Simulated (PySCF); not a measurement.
PySCF job for oxalic acid anion (C2H2O4), SMILES O=C(O)C(=O)O (connectivity only; charge and spin as stated), charge -1, multiplicity 2, TPSSh-D3(BJ)/def2-SVPD. 

```python
import numpy as np
from pyscf import gto, scf, dft
from pyscf.geomopt import geometric_solver

mol = gto.M(
    atom='''
    O    -0.96661392   -1.53505193   -0.00000000
    C     0.16043264   -0.68723259    0.00000000
    O     1.29073083   -1.22531272   -0.00000000
    C    -0.16043264    0.68723259   -0.00000000
    O     0.96661392    1.53505193    0.00000000
    O    -1.29073083    1.22531272    0.00000000
    H    -0.59477677   -2.42695764   -0.00000000
    H     0.59477677    2.42695764    0.00000000
    ''',
    basis='def2-SVPD',
    charge=-1,
    spin=1,
    max_memory=1600,
    verbose=3,
)
mf = dft.UKS(mol, xc='tpssh').density_fit(auxbasis='def2-universal-jkfit')
mf.disp = 'd3bj'
mf.grids.level = 4
mf.conv_tol = 1e-9
mf.max_cycle = 100
mf.kernel()
fine, coarse = mf.grids, dft.Grids(mol).set(level=1).build(with_non0tab=True)
for _ in range(3):  # follow internal instabilities
    mf.grids = coarse
    mo, _, stable, _ = mf.stability(return_status=True, nroots=4)
    mf.grids = fine
    if stable:
        break
    mf.kernel(mf.make_rdm1(mo, mf.mo_occ))
grad = mf.nuc_grad_method()
grad.grid_response = mol.nao <= 150
conv, mol_eq = geometric_solver.kernel(grad, convergence_set='GAU_TIGHT', maxsteps=100)
print(mol_eq.tostring(format='xyz'))
mf.reset(mol_eq)
mf.kernel()
```

Program output:

```

WARN: HOMO -0.180764956111351 >= LUMO -0.18076495611135

converged SCF energy = -378.103710618925  <S^2> = 0.7529197  2S+1 = 2.0029176
<class 'pyscf.df.df_jk.DFUKS'> wavefunction is stable in the internal stability analysis
[banner and settings of the optimiser left out]
Geometry optimization cycle 1
Cartesian coordinates (Angstrom)
 Atom        New coordinates             dX        dY        dZ
   O  -0.966614  -1.535052   0.000000    0.000000  0.000000  0.000000
   C   0.160433  -0.687233   0.000000    0.000000  0.000000  0.000000
   O   1.290731  -1.225313   0.000000    0.000000  0.000000  0.000000
   C  -0.160433   0.687233   0.000000    0.000000  0.000000  0.000000
   O   0.966614   1.535052   0.000000   -0.000000  0.000000  0.000000
   O  -1.290731   1.225313   0.000000    0.000000  0.000000  0.000000
   H  -0.594777  -2.426958   0.000000    0.000000  0.000000  0.000000
   H   0.594777   2.426958   0.000000    0.000000  0.000000  0.000000

WARN: Mole.unit (angstrom) is changed to Bohr

converged SCF energy = -378.1037106182  <S^2> = 0.75291962  2S+1 = 2.0029175
--------------- DFUKS_Scanner gradients ---------------
         x                y                z
0 O     0.0063703260    -0.0058013392    -0.0000000000
1 C    -0.0012438241     0.0174881415     0.0000000000
2 O    -0.0071573156     0.0020197351    -0.0000000000
3 C     0.0012438242    -0.0174881415    -0.0000000000
4 O    -0.0063703260     0.0058013392     0.0000000000
5 O     0.0071573155    -0.0020197350     0.0000000000
6 H    -0.0047505988    -0.0005872810    -0.0000000000
7 H     0.0047505988     0.0005872810    -0.0000000000
----------------------------------------------
cycle 1: E = -378.103710618  dE = -378.104  norm(grad) = 0.0303262
Step    0 : Gradient = 1.072e-02/1.753e-02 (rms/max) Energy = -378.1037106182
Hessian Eigenvalues: 2.30000e-02 2.30000e-02 2.30000e-02 ... 5.41376e-01 8.25606e-01 8.25606e-01

Geometry optimization cycle 2
Cartesian coordinates (Angstrom)
 Atom        New coordinates             dX        dY        dZ
   O  -0.976787  -1.518555   0.000000   -0.010173  0.016497  0.000000
   C   0.163157  -0.693374   0.000000    0.002724 -0.006141  0.000000
   O   1.310657  -1.205364   0.000000    0.019926  0.019949  0.000000
   C  -0.179405   0.693677  -0.000000   -0.018973  0.006445 -0.000000
   O   0.976255   1.496701  -0.000000    0.009641 -0.038351 -0.000000
   O  -1.310401   1.241160  -0.000000   -0.019671  0.015848 -0.000000
   H  -0.574106  -2.398349   0.000000    0.020671  0.028609  0.000000
   H   0.590632   2.384103  -0.000000   -0.004145 -0.042854 -0.000000
converged SCF energy = -378.103935979642  <S^2> = 0.75281375  2S+1 = 2.0028118
--------------- DFUKS_Scanner gradients ---------------
         x                y                z
0 O    -0.0043386041     0.0032921186     0.0000000000
1 C     0.0037814064    -0.0042173901    -0.0000000000
2 O     0.0048377581     0.0039354051    -0.0000000000
3 C    -0.0044313746     0.0017636704     0.0000000000
4 O     0.0033288598    -0.0045668000     0.0000000000
5 O    -0.0032325982    -0.0003539447    -0.0000000000
6 H     0.0005417142     0.0029870203    -0.0000000000
7 H    -0.0004871616    -0.0028400795     0.0000000000
----------------------------------------------
cycle 2: E = -378.10393598  dE = -0.000225361  norm(grad) = 0.0135432
Step    1 : Displace = 2.941e-02/4.307e-02 (rms/max) Trust = 1.000e-01 (=) Grad = 4.788e-03/6.236e-03 (rms/max) E (change) = -378.1039359796 (-2.254e-04) Quality = 0.211
Hessian Eigenvalues: 2.30000e-02 2.30000e-02 2.30000e-02 ... 6.45663e-01 8.25605e-01 8.82681e-01

Geometry optimization cycle 3
Cartesian coordinates (Angstrom)
 Atom        New coordinates             dX        dY        dZ
   O  -0.975986  -1.524210   0.000000    0.000801 -0.005654 -0.000000
   C   0.161820  -0.696010   0.000000   -0.001337 -0.002637 -0.000000
   O   1.298931  -1.229807   0.000000   -0.011725 -0.024443  0.000000
   C  -0.168646   0.696647  -0.000000    0.010759  0.002969 -0.000000
   O   0.976309   1.515710  -0.000000    0.000054  0.019009 -0.000000
   O  -1.299798   1.242995  -0.000000    0.010603  0.001835 -0.000000
   H  -0.571840  -2.404300   0.000000    0.002266 -0.005951  0.000000
   H   0.579211   2.398975  -0.000000   -0.011420  0.014872 -0.000000
converged SCF energy = -378.1044379343  <S^2> = 0.75283148  2S+1 = 2.0028295
--------------- DFUKS_Scanner gradients ---------------
         x                y                z
0 O    -0.0017633181     0.0008952355     0.0000000000
1 C     0.0024017253    -0.0024496778    -0.0000000000
2 O     0.0016654971     0.0012365269     0.0000000000
3 C    -0.0028203123     0.0017817605     0.0000000000
4 O     0.0017829931    -0.0013409382    -0.0000000000
5 O    -0.0012603288    -0.0001156995     0.0000000000
6 H     0.0002039189     0.0015163843    -0.0000000000
7 H    -0.0002101752    -0.0015235917     0.0000000000
----------------------------------------------
[...]
4 O    -0.0000614032    -0.0000804442     0.0000000000
5 O    -0.0000057924    -0.0000223282     0.0000000000
6 H    -0.0000440814    -0.0000237607     0.0000000000
7 H     0.0000235455     0.0000332868     0.0000000000
----------------------------------------------
cycle 14: E = -378.10453373  dE = -9.46564e-08  norm(grad) = 0.000308543
Step   13 : Displace = 8.122e-05/1.375e-04 (rms/max) Trust = 4.232e-02 (+) Grad = 1.091e-04/2.037e-04 (rms/max) E (change) = -378.1045337298 (-9.466e-08) Quality = 1.695
Hessian Eigenvalues: 9.56770e-05 2.30000e-02 2.30000e-02 ... 8.81440e-01 9.07696e-01 1.16849e+00

Geometry optimization cycle 15
Cartesian coordinates (Angstrom)
 Atom        New coordinates             dX        dY        dZ
   O  -0.935745  -1.551753   0.000000    0.024595 -0.015076  0.000000
   C   0.177659  -0.692613  -0.000000    0.010961  0.002753 -0.000000
   O   1.323566  -1.208168  -0.000000    0.019341  0.020953 -0.000000
   C  -0.178191   0.692829  -0.000000   -0.011078 -0.002724 -0.000000
   O   0.935923   1.551280  -0.000000   -0.024536  0.014979 -0.000000
   O  -1.323893   1.208617   0.000000   -0.019416 -0.020842  0.000000
   H  -0.510534  -2.423000   0.000000    0.038379 -0.008478  0.000000
   H   0.511215   2.422807  -0.000000   -0.038246  0.008434 -0.000000
converged SCF energy = -378.104533938467  <S^2> = 0.75285347  2S+1 = 2.0028514
--------------- DFUKS_Scanner gradients ---------------
         x                y                z
0 O     0.0002188819     0.0000275979    -0.0000000000
1 C    -0.0002389180     0.0000664930    -0.0000000000
2 O     0.0000442232    -0.0000355606     0.0000000000
3 C     0.0001010712     0.0000505552     0.0000000000
4 O    -0.0000796354    -0.0000980118    -0.0000000000
5 O    -0.0000179776    -0.0000207853    -0.0000000000
6 H    -0.0000573283    -0.0000329681     0.0000000000
7 H     0.0000296830     0.0000426796     0.0000000000
----------------------------------------------
cycle 15: E = -378.104533938  dE = -2.08703e-07  norm(grad) = 0.000387227
Step   14 : Displace = 8.735e-05/1.435e-04 (rms/max) Trust = 5.985e-02 (+) Grad = 1.369e-04/2.480e-04 (rms/max) E (change) = -378.1045339385 (-2.087e-07) Quality = 1.188
Hessian Eigenvalues: 1.05723e-04 2.30000e-02 2.30000e-02 ... 8.78311e-01 8.96364e-01 1.06300e+00

Geometry optimization cycle 16
Cartesian coordinates (Angstrom)
 Atom        New coordinates             dX        dY        dZ
   O  -0.931164  -1.554520   0.000000    0.004581 -0.002766  0.000000
   C   0.179856  -0.692114  -0.000000    0.002196  0.000499 -0.000000
   O   1.327232  -1.204291  -0.000000    0.003666  0.003877 -0.000000
   C  -0.180213   0.692252  -0.000000   -0.002022 -0.000577 -0.000000
   O   0.931289   1.554209  -0.000000   -0.004633  0.002929 -0.000000
   O  -1.327450   1.204589   0.000000   -0.003557 -0.004029  0.000000
   H  -0.503229  -2.424441   0.000000    0.007304 -0.001441  0.000000
   H   0.503679   2.424315  -0.000000   -0.007535  0.001508 -0.000000
converged SCF energy = -378.104534056968  <S^2> = 0.7528535  2S+1 = 2.0028515
--------------- DFUKS_Scanner gradients ---------------
         x                y                z
0 O     0.0001439346     0.0000205023     0.0000000000
1 C    -0.0001543068     0.0000413841    -0.0000000000
2 O     0.0000298359    -0.0000238786     0.0000000000
3 C     0.0000496394     0.0000349568    -0.0000000000
4 O    -0.0000431946    -0.0000647281    -0.0000000000
5 O    -0.0000063299    -0.0000167015     0.0000000000
6 H    -0.0000375293    -0.0000231025     0.0000000000
7 H     0.0000179506     0.0000315676     0.0000000000
----------------------------------------------
cycle 16: E = -378.104534057  dE = -1.185e-07  norm(grad) = 0.000247876
Step   15 : Displace = 1.270e-04/2.143e-04 (rms/max) Trust = 8.464e-02 (+) Grad = 8.764e-05/1.598e-04 (rms/max) E (change) = -378.1045340570 (-1.185e-07) Quality = 1.638
Hessian Eigenvalues: 1.10170e-04 2.30000e-02 2.30000e-02 ... 7.87419e-01 8.84867e-01 9.39260e-01

Geometry optimization cycle 17
Cartesian coordinates (Angstrom)
 Atom        New coordinates             dX        dY        dZ
   O  -0.928560  -1.556104   0.000000    0.002604 -0.001584  0.000000
   C   0.181309  -0.691867  -0.000000    0.001453  0.000247  0.000000
   O   1.329454  -1.202135  -0.000000    0.002222  0.002156 -0.000000
   C  -0.181296   0.691856  -0.000000   -0.001084 -0.000397  0.000000
   O   0.928562   1.556116  -0.000000   -0.002728  0.001907 -0.000000
   O  -1.329444   1.202135   0.000000   -0.001994 -0.002454  0.000000
   H  -0.498852  -2.425166   0.000000    0.004377 -0.000726 -0.000000
   H   0.498827   2.425164  -0.000000   -0.004852  0.000850 -0.000000
converged SCF energy = -378.10453413521  <S^2> = 0.75285353  2S+1 = 2.0028515
--------------- DFUKS_Scanner gradients ---------------
         x                y                z
0 O    -0.0000031824     0.0000032243    -0.0000000000
1 C     0.0000073334    -0.0000070554     0.0000000000
2 O    -0.0000024734     0.0000025330    -0.0000000000
3 C    -0.0000070218    -0.0000008788     0.0000000000
4 O     0.0000043882     0.0000024595    -0.0000000000
5 O     0.0000007695     0.0000008377    -0.0000000000
6 H     0.0000007105    -0.0000023974    -0.0000000000
7 H    -0.0000005240     0.0000012770    -0.0000000000
----------------------------------------------
cycle 17: E = -378.104534135  dE = -7.82426e-08  norm(grad) = 1.48812e-05
Step   16 : Displace = 2.601e-04/4.475e-04 (rms/max) Trust = 1.197e-01 (+) Grad = 5.261e-06/1.018e-05 (rms/max) E (change) = -378.1045341352 (-7.824e-08) Quality = 0.981
Hessian Eigenvalues: 1.07830e-04 2.30000e-02 2.30000e-02 ... 7.93514e-01 8.85320e-01 9.39935e-01

Geometry optimization cycle 18
Cartesian coordinates (Angstrom)
 Atom        New coordinates             dX        dY        dZ
   O  -0.927425  -1.556781   0.000000    0.001135 -0.000677  0.000000
   C   0.181804  -0.691730  -0.000000    0.000495  0.000137 -0.000000
   O   1.330322  -1.201168  -0.000000    0.000868  0.000967 -0.000000
   C  -0.181800   0.691726  -0.000000   -0.000503 -0.000130 -0.000000
   O   0.927426   1.556784  -0.000000   -0.001135  0.000668 -0.000000
   O  -1.330320   1.201169   0.000000   -0.000876 -0.000966  0.000000
   H  -0.497076  -2.425524   0.000000    0.001777 -0.000357  0.000000
   H   0.497067   2.425522  -0.000000   -0.001760  0.000358  0.000000
converged SCF energy = -378.104534134252  <S^2> = 0.75285351  2S+1 = 2.0028515
--------------- DFUKS_Scanner gradients ---------------
         x                y                z
0 O     0.0000044331    -0.0000001392     0.0000000000
1 C    -0.0000083992    -0.0000006411    -0.0000000000
2 O     0.0000038243    -0.0000020157     0.0000000000
3 C    -0.0000051191     0.0000026750    -0.0000000000
4 O     0.0000020001     0.0000011042     0.0000000000
5 O     0.0000040207    -0.0000026046     0.0000000000
6 H    -0.0000005888     0.0000023949     0.0000000000
7 H    -0.0000001711    -0.0000007734     0.0000000000
----------------------------------------------
cycle 18: E = -378.104534134  dE = 9.58153e-10  norm(grad) = 1.33251e-05
Step   17 : Displace = 7.313e-06/1.300e-05 (rms/max) Trust = 1.693e-01 (+) Grad = 4.711e-06/8.424e-06 (rms/max) E (change) = -378.1045341343 (+9.582e-10) Quality = -2.041
Hessian Eigenvalues: 1.07830e-04 2.30000e-02 2.30000e-02 ... 7.93514e-01 8.85320e-01 9.39935e-01
Converged! =D

8
XYZ from PySCF
O          -0.92742510       -1.55678093        0.00000000
C           0.18180435       -0.69172981       -0.00000000
O           1.33032199       -1.20116752       -0.00000000
C          -0.18179968        0.69172600       -0.00000000
O           0.92742650        1.55678449       -0.00000000
O          -1.33031988        1.20116892        0.00000000
H          -0.49707561       -2.42552354        0.00000000
H           0.49706743        2.42552240       -0.00000000
converged SCF energy = -378.104534135212  <S^2> = 0.75285358  2S+1 = 2.0028515
```

The run converged.

Cost: about 15 core-minutes (a rough figure).
